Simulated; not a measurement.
Method: PBE0-D3(BJ)/def2-SVP // PBE-D3(BJ)/def2-SVP. Gas-phase values, no solvent. One relaxed conformer stands for a flexible species; it need not be the lowest.

Reference species: Si29H36 nanodot (neutral, multiplicity 1).

```
Property         Result
-------------  --------
HOMO           -7.17 eV
LUMO           -1.82 eV
HOMO–LUMO gap   5.35 eV
```

After one change: the HOMO rises by 1.11 eV; the LUMO increases by 0.24 eV; the HOMO–LUMO gap drops by 0.87 eV.

Question: What was changed between the two runs? The new species is one of these.
A) Si29H27(NH2)9 nanodot, groups spread as far apart as possible
B) Si29H34(NH2)2 nanodot, groups spread as far apart as possible
C) Si29H32(NH2)4 nanodot, groups spread as far apart as possible
D) Si29H35(NH2)1 nanodot, groups spread as far apart as possible

Answer: A, Si29H27(NH2)9 nanodot, groups spread as far apart as possible
